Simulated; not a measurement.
A set of 12 reactions (isomerisation), with CCSD(T)/CBS values in kJ/mol:

```json
{"reaction": "`O=CC(Cl)O[SiH3]` → `CO[Si]1(Cl)CO1`", "ΔE": "-189.7"}
{"reaction": "`F[SiH]1COC=N1` → `OC(F)=C=N[SiH3]`", "ΔE": "388.5"}
{"reaction": "`NC(O)(F)[SiH3]` → `NC(F)[SiH2]O`", "ΔE": "-138.9"}
{"reaction": "`BN[CH2][GaH2]` → `[CH3][GaH][BH]N`", "ΔE": "-67.5"}
{"reaction": "`FC1=C(F)C(F)(F)C(F)(F)C1F` → `FC1=C(F)C(F)(F)C(F)C1(F)F`", "ΔE": "-5.2"}
{"reaction": "`C1[O][GeH2][SiH2]1` → `[CH3][GeH]1[O][SiH2]1`", "ΔE": "-114.5"}
{"reaction": "`C1[O][GeH2][SiH2]1` → `[SiH3][GeH]1[CH2][O]1`", "ΔE": "59.1"}
{"reaction": "`COC(=S)CCl` → `OC/C=C(/S)Cl`", "ΔE": "7.1"}
{"reaction": "`C[O][Mo](=[NH])(=[NH])[F]` → `C[N]=[Mo]([NH2])(=[O])[F]`", "ΔE": "-101.8"}
{"reaction": "`C[SiH2][Zn][F]` → `C[SiH](F)[ZnH]`", "ΔE": "-20.6"}
{"reaction": "`C1O[SiH2]C[SiH2]1` → `C=C[SiH2][SiH2]O`", "ΔE": "63.0"}
{"reaction": "`C=[C](C)[Zn][OH]` → `[ZnH][CH2]C1CO1`", "ΔE": "166.6"}
```

Calculated with an electronic-structure code (gas phase, PBE0-D4/def2-TZVP geometries, no zero-point term in ΔE). CCSD(T)/CBS is the MP2 limit (def2-TZVPP, def2-QZVPP) plus CCSD(T) − MP2 in def2-TZVPP, frozen cores. DFT in def2-TZVPP. B3LYP here is the variant with VWN-RPA as its local correlation; programs differ in this. Elements past krypton have def2 core potentials. For Ga, Ge, Mo outer-core shells are correlated without core-valence functions, which leaves a few kJ/mol of doubt a bond. Scalar relativity is left out up to krypton. One conformer a species, not always the lowest.

Give the mean, mean absolute and largest difference (level minus CCSD(T)/CBS, kJ/mol) for: r2SCAN-D4, PBE0-D4, B3LYP-D4, B2PLYP, r2SCAN, PBE0, SCS-MP2/def2-TZVPP, CCSD/def2-TZVPP, CCSD(T)/def2-TZVPP, HF/def2-QZVPP, MP2/def2-QZVPP, SCS-MP2/def2-QZVPP, MP2/CBS(def2), CCSD/CBS(def2). (An estimate is asked.)

The program gave:
| level | mean | mean absolute | largest |
| --- | --- | --- | --- |
| r2SCAN-D4 | -2.0 | 6.5 | -19.2 |
| PBE0-D4 | -0.8 | 8.4 | -28.3 |
| B3LYP-D4 | -0.7 | 7.6 | -30.1 |
| B2PLYP | -1.4 | 4.8 | -17.3 |
| r2SCAN | -2.2 | 6.5 | -18.7 |
| PBE0 | -1.6 | 7.8 | -26.6 |
| SCS-MP2/def2-TZVPP | -0.9 | 4.3 | -9.7 |
| CCSD/def2-TZVPP | 0.0 | 4.3 | -9.0 |
| CCSD(T)/def2-TZVPP | -0.1 | 4.4 | 9.0 |
| HF/def2-QZVPP | 4.3 | 10.9 | 25.9 |
| MP2/def2-QZVPP | -1.3 | 6.0 | -14.6 |
| SCS-MP2/def2-QZVPP | -0.5 | 2.9 | -8.8 |
| MP2/CBS(def2) | -1.4 | 6.9 | 15.1 |
| CCSD/CBS(def2) | 0.1 | 1.8 | 4.7 |

The largest T1 diagnostic in the set is 0.022, for `C[N]=[Mo]([NH2])(=[O])[F]` (customary mark 0.02).

CCSD(T)/CBS is a level of theory with its own doubt, and the functionals carry their triple-zeta basis error, so these figures describe this set and don't rank the functionals.

Wall times of runs on species here (9 to 13 atoms): PBE0-D4/def2-TZVPP single point (23 runs), 1.1 to 9 s each on 2 to 4 threads, plus one NVIDIA H100 GPU for 3 of the runs; B3LYP-D4/def2-TZVPP single point (23 runs), 1.6 to 11 s each on 2 to 4 threads, plus one NVIDIA H100 GPU for 3 of the runs; PBE0-D4/def2-TZVP relaxation (23 runs), 5 s to 2.8 min each on 2 to 4 threads, plus one NVIDIA H100 GPU for 3 of the runs; CCSD(T)/def2-TZVPP single point (19 runs), 30 s to 14 min each on 4 threads, plus one NVIDIA H100 GPU for 2 of the runs. They ran on various AMD EPYC, Arm Neoverse and Intel Xeon processors. The hosts and some GPUs were shared with other jobs. The program was a development build.
